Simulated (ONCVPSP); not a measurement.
## Plane-wave convergence, ONCV potential for U

U, optimised norm-conserving Vanderbilt (ONCV), made with ONCVPSP 4.0.1 (PBE, fully relativistic). Core [Xe] 4f14 5d10, reference 5f3 6s2 6p6 6d2 7s1. Waves: 6s+7s: rc 2.70 bohr, ncon 4, nbas 9, qcut 4.3 1/bohr, 3 projectors, debl 1.1 Ha; 6p: rc 2.40 bohr, ncon 4, nbas 8, qcut 6.4 1/bohr, 3 projectors, debl 1 Ha; 6d: rc 2.60 bohr, ncon 5, nbas 8, qcut 3.4 1/bohr, 3 projectors, debl 3.3 Ha; 5f: rc 1.50 bohr, ncon 3, nbas 8, qcut 13.8 1/bohr, 2 projectors, debl 1.9 Ha. Local part: polynomial inside 1.40 bohr (lpopt 3, dvloc0 0 Ha). Core correction: none.

Open shells are filled in proportion to 2j + 1.

Problem. For each optimised wave give the share of its norm inside rc, the residual kinetic energy above qcut (Ha) and the cutoffs (Ha) for errors of 10, 1, 0.1 and 0.01 mHa per electron.

Solution.

```
               wave  norm inside rc  residual KE  10 mHa  1 mHa  0.1 mHa  0.01 mHa
                 6s           0.985      4.5e-06     2.4    5.6      7.3       9.2
                 7s           0.130      1.5e-05     2.1    5.9      7.9      10.1
      s projector 3           0.255      2.1e-04     5.2    7.9     10.3      22.7
           6p j=3/2           0.803      4.8e-08     8.6   12.2     14.8      16.7
p projector 2 j=3/2           0.124      7.8e-08     7.7   11.8     14.8      17.0
p projector 3 j=3/2           0.122      3.5e-07     9.3   13.1     15.8      18.1
           6p j=1/2           0.904      6.1e-08     6.0   11.8     14.7      16.7
p projector 2 j=1/2           0.117      2.0e-07     4.3   11.6     15.0      17.3
p projector 3 j=1/2           0.155      1.0e-06     8.1   13.2     16.3      18.7
           6d j=5/2           0.322      1.6e-04     3.0    4.3      9.7      29.0
d projector 2 j=5/2           0.160      1.5e-02     5.9    9.8     29.5      36.7
d projector 3 j=5/2           0.134      1.4e+00    12.7   15.1     29.1      52.6
           6d j=3/2           0.381      1.8e-04     3.4    4.8      9.1      29.2
d projector 2 j=3/2           0.167      2.1e-02     6.0    9.7     29.8      37.8
d projector 3 j=3/2           0.138      1.4e+00    12.8   15.0     43.9      55.7
           5f j=7/2           0.582      5.4e-07    41.6   51.7     60.2      67.3
f projector 2 j=7/2           0.186      7.4e-10    43.4   54.6     64.1      72.3
           5f j=5/2           0.610      1.2e-07    43.2   53.8     62.9      70.6
f projector 2 j=5/2           0.184      1.4e-09    44.6   56.0     65.6      73.7
```

The occupied waves need 54 Ha and 63 Ha for 1 and 0.1 mHa. Note: no bound ghost flagged; GHOST(+) flagged for s at 56.6 eV, p3/2 at 155.9 eV, p1/2 at 217.3 eV, d5/2 at 284.0 eV, d3/2 at 292.6 eV.

The ONCVPSP run behind this took 8.8 s of wall time on one thread (processor not recorded).
